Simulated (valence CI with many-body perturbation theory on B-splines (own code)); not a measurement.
# Level structure of Ac⁸⁴⁺

Computed by relativistic CI+MBPT: three valence electrons over a frozen Dirac-Fock core [He], a basis of 11 s, 11 p, 10 d, 8 f, 5 g, 2 h functions for each j, with the one-electron correlation potential Σ1 (screened to all orders), the two-electron term Σ2, the three-electron term Σ3, Breit, model QED; selected single and double excitations, second order for the rest, scaled by the run's own slope (own B-spline code, finite nucleus).

The last digits are not significant, and no measured levels were compared; by estimate large intervals hold to a few tenths of a per cent, small ones and those within an open d or f shell to about a per cent.

Levels 136 to 180 of 216, with energies above the lowest level, (2s^2 2p1/2) J=1/2. "Leading %" is the weight of the configuration and term that name the level; weights of strongly mixed levels are sums over their largest components and can fall short, so below about 35 % the name and the second component can differ from the true leading terms, or belong to a minority configuration. In the jj column 3d3/2^4 stands for four electrons in 3d with j = 3/2.

```
No.  Configuration  Term    J  E (eV)  Leading %              Leading jj   Second component
136       2s.2p.4f    2G  9/2   23252         43  2s 2p1/2 4f7/2 (100 %)   31 % 2s.2p.4f 4G
137       2s.2p.4f    4D  7/2   23253         30  2s 2p1/2 4f7/2 (100 %)   30 % 2s.2p.4f 2F
138       2s.2p.4f    2D  5/2   23254         41  2s 2p1/2 4f7/2 (100 %)   27 % 2s.2p.4f 2F
139         2p2.4p   2P°  3/2   23445         36    2p1/2^2 4p3/2 (98 %)    19 % 2p2.4p 4D°
140         2p2.4d    2D  3/2   23467         44    2p1/2^2 4d3/2 (98 %)     31 % 2p2.4d 4F
141         2p2.4d    2D  5/2   23580         38    2p1/2^2 4d5/2 (98 %)     17 % 2p2.4d 4D
142         2p2.4f   2F°  5/2   23588         42    2p1/2^2 4f5/2 (98 %)    29 % 2p2.4f 4G°
143         2p2.4f   2F°  7/2   23639         38    2p1/2^2 4f7/2 (98 %)    17 % 2p2.4f 2G°
144         2p2.3s    4P  5/2   24258         66      2p3/2^2 3s (100 %)     34 % 2p2.3s 2D
145         2p2.3s    2P  3/2   24273         55      2p3/2^2 3s (100 %)     34 % 2p2.3s 2D
146         2p2.3s    2S  1/2   24351         68      2p3/2^2 3s (100 %)     22 % 2p2.3s 4P
147         2p2.3p   4P°  3/2   24374         29   2p3/2^2 3p1/2 (100 %)    19 % 2p2.3p 4S°
148         2p2.3p   2D°  5/2   24375         38   2p3/2^2 3p1/2 (100 %)    26 % 2p2.3p 2F°
149         2p2.3p   2P°  1/2   24461         75   2p3/2^2 3p1/2 (100 %)    18 % 2p2.3p 4D°
150         2s2.5s    2S  1/2   24845         98          2s^2 5s (98 %)                   
151         2s2.5p   2P°  1/2   24869         98       2s^2 5p1/2 (98 %)                   
152         2s2.5p   2P°  3/2   25084         98       2s^2 5p3/2 (98 %)                   
153       2s.2p.5s   4P°  1/2   25091         72     2s 2p1/2 5s (100 %)  27 % 2s.2p.5s 2P°
154         2s2.5d    2D  3/2   25098         98       2s^2 5d3/2 (98 %)                   
155       2s.2p.5p    4D  1/2   25113         62  2s 2p1/2 5p1/2 (100 %)   22 % 2s.2p.5p 2P
156       2s.2p.5s   4P°  3/2   25130         57      2s 2p1/2 5s (99 %)  42 % 2s.2p.5s 2P°
157       2s.2p.5s   2P°  1/2   25134         83     2s 2p1/2 5s (100 %)  17 % 2s.2p.5s 4P°
158       2s.2p.5p    4D  3/2   25151         38  2s 2p1/2 5p1/2 (100 %)   35 % 2s.2p.5p 2D
159         2s2.5d    2D  5/2   25154         98       2s^2 5d5/2 (98 %)                   
160       2s.2p.5p    4P  1/2   25158         38  2s 2p1/2 5p1/2 (100 %)   21 % 2s.2p.5p 2P
161         2s2.5f   2F°  5/2   25162         98       2s^2 5f5/2 (98 %)                   
162         2s2.5f   2F°  7/2   25188         98       2s^2 5f7/2 (98 %)                   
163         2s2.5g    2G  7/2   25189         98       2s^2 5g7/2 (98 %)                   
164         2s2.5g    2G  9/2   25204         98       2s^2 5g9/2 (98 %)                   
165       2s.2p.5p    4P  3/2   25330         29  2s 2p1/2 5p3/2 (100 %)   27 % 2s.2p.5p 4D
166       2s.2p.5d   4F°  3/2   25342         53  2s 2p1/2 5d3/2 (100 %)  16 % 2s.2p.5d 2D°
167       2s.2p.5p    2D  5/2   25369         43  2s 2p1/2 5p3/2 (100 %)   40 % 2s.2p.5p 4D
168       2s.2p.5p    2P  1/2   25370         45  2s 2p1/2 5p3/2 (100 %)   21 % 2s.2p.5p 2S
169       2s.2p.5p    2D  3/2   25370         37  2s 2p1/2 5p3/2 (100 %)   26 % 2s.2p.5p 2P
170         2p2.3p   4D°  7/2   25374         66   2p3/2^2 3p3/2 (100 %)    34 % 2p2.3p 2F°
171         2p2.3p   2D°  5/2   25375         52   2p3/2^2 3p3/2 (100 %)    38 % 2p2.3p 4P°
172         2p2.3p   2P°  1/2   25376         53   2p3/2^2 3p3/2 (100 %)    36 % 2p2.3p 2S°
173       2s.2p.5d   4F°  5/2   25380         38   2s 2p1/2 5d3/2 (99 %)  36 % 2s.2p.5d 2F°
174       2s.2p.5d   2D°  3/2   25383         28  2s 2p1/2 5d3/2 (100 %)  22 % 2s.2p.5d 4F°
175       2s.2p.5d   4D°  1/2   25384         52  2s 2p1/2 5d3/2 (100 %)  43 % 2s.2p.5d 2P°
176       2s.2p.5d   4D°  5/2   25400         26  2s 2p1/2 5d5/2 (100 %)  26 % 2s.2p.5d 2F°
177       2s.2p.5f    4G  5/2   25405         44  2s 2p1/2 5f5/2 (100 %)   19 % 2s.2p.5f 4F
178       2s.2p.5f    4F  7/2   25432         26  2s 2p1/2 5f7/2 (100 %)   24 % 2s.2p.5f 4D
179       2s.2p.5g   4H°  7/2   25432         41  2s 2p1/2 5g7/2 (100 %)  20 % 2s.2p.5g 4G°
180       2s.2p.5d   2F°  7/2   25438         43  2s 2p1/2 5d5/2 (100 %)  34 % 2s.2p.5d 4F°
```

Run time: the calculation behind this took 33 s on one thread of AMD EPYC 9R45 (Zen 5). The host was shared, so the time is rough.
